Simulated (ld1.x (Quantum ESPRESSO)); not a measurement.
## Scattering properties, ultrasoft potential for Cd

Cd (Z = 48), ultrasoft, made with ld1.x (Quantum ESPRESSO) 7.5 (PBE, scalar-relativistic). Core [Kr], reference 4d10 5s1.5 5p0.5. Waves: 5s (bound): rcut 2.10, rcutus 2.65 bohr; 5s channel at 1.4 Ry: rcut 2.10, rcutus 2.65 bohr; 5p (bound): rcut 1.95, rcutus 2.65 bohr; 5p channel at 1.15 Ry: rcut 1.95, rcutus 2.65 bohr; 4d (bound): rcut 1.45, rcutus 1.95 bohr; 4d channel at 4.1 Ry: rcut 1.45, rcutus 1.95 bohr. Local part: all-electron potential smoothed inside 2.30 bohr (lloc = -1). Core correction: Bessel-smoothed model core inside 1.30 bohr. Augmentation charge: PSQ, inside the norm-conserving radii.

The phase is arctan(r·u′/u) with u = r·R(r), unwrapped; energies in Ry, scanned from -3 to 5 Ry. A pole is an energy at which the radial function vanishes at the test radius. The pseudo phase is shifted by a multiple of π to meet the all-electron one at the reference energy, and phase errors are pseudo minus all-electron; the curves can meet again beyond the range given. Levels narrower than the energy grid can be missing from the lists of poles.

| channel | radius (bohr) | reference energy (Ry) | poles, all-electron | poles, pseudo | unbroken range about the reference energy with phases within 0.05 rad | phase error 1 Ry above the reference energy (rad) |
| --- | --- | --- | --- | --- | --- | --- |
| s | 2.89 | -0.47 | 0.75 | 0.75, 3.80 | below 3.0 | -0.000 |
| p | 2.89 | -0.12 | 1.81 | 1.81 | below 3.8 | -0.000 |
| d | 2.89 | -0.94 | -0.85, 3.79 | -0.85, 3.79 | the whole range | +0.003 |

Phases in the s channel:

```json
{"E (Ry)": "-3.00", "all-electron": "1.334", "pseudo": "1.333"}
{"E (Ry)": "-2.76", "all-electron": "1.319", "pseudo": "1.318"}
{"E (Ry)": "-2.52", "all-electron": "1.300", "pseudo": "1.300"}
{"E (Ry)": "-2.28", "all-electron": "1.277", "pseudo": "1.277"}
{"E (Ry)": "-2.04", "all-electron": "1.247", "pseudo": "1.247"}
{"E (Ry)": "-1.80", "all-electron": "1.207", "pseudo": "1.206"}
{"E (Ry)": "-1.56", "all-electron": "1.148", "pseudo": "1.148"}
{"E (Ry)": "-1.32", "all-electron": "1.056", "pseudo": "1.056"}
{"E (Ry)": "-1.08", "all-electron": "0.891", "pseudo": "0.890"}
{"E (Ry)": "-0.84", "all-electron": "0.537", "pseudo": "0.537"}
{"E (Ry)": "-0.60", "all-electron": "-0.207", "pseudo": "-0.207"}
{"E (Ry)": "-0.36", "all-electron": "-0.909", "pseudo": "-0.909"}
{"E (Ry)": "-0.12", "all-electron": "-1.232", "pseudo": "-1.232"}
{"E (Ry)": "0.12", "all-electron": "-1.389", "pseudo": "-1.389"}
{"E (Ry)": "0.36", "all-electron": "-1.480", "pseudo": "-1.480"}
{"E (Ry)": "0.60", "all-electron": "-1.541", "pseudo": "-1.541"}
{"E (Ry)": "0.84", "all-electron": "-1.587", "pseudo": "-1.587"}
{"E (Ry)": "1.08", "all-electron": "-1.624", "pseudo": "-1.625"}
{"E (Ry)": "1.32", "all-electron": "-1.658", "pseudo": "-1.658"}
{"E (Ry)": "1.56", "all-electron": "-1.690", "pseudo": "-1.690"}
{"E (Ry)": "1.80", "all-electron": "-1.723", "pseudo": "-1.723"}
{"E (Ry)": "2.04", "all-electron": "-1.759", "pseudo": "-1.760"}
{"E (Ry)": "2.28", "all-electron": "-1.801", "pseudo": "-1.803"}
{"E (Ry)": "2.52", "all-electron": "-1.854", "pseudo": "-1.859"}
{"E (Ry)": "2.76", "all-electron": "-1.925", "pseudo": "-1.938"}
{"E (Ry)": "3.00", "all-electron": "-2.030", "pseudo": "-2.071"}
{"E (Ry)": "3.24", "all-electron": "-2.203", "pseudo": "-2.361"}
{"E (Ry)": "3.48", "all-electron": "-2.519", "pseudo": "-3.308"}
{"E (Ry)": "3.72", "all-electron": "-3.083", "pseudo": "-4.496"}
{"E (Ry)": "3.96", "all-electron": "-3.699", "pseudo": "-5.081"}
{"E (Ry)": "4.20", "all-electron": "-4.073", "pseudo": "-5.964"}
{"E (Ry)": "4.44", "all-electron": "-4.272", "pseudo": "-6.925"}
{"E (Ry)": "4.68", "all-electron": "-4.388", "pseudo": "-7.311"}
{"E (Ry)": "4.92", "all-electron": "-4.463", "pseudo": "-7.481"}
```

Cost: the calculation behind this took 3.5 s (wall time) on one thread (processor not recorded).
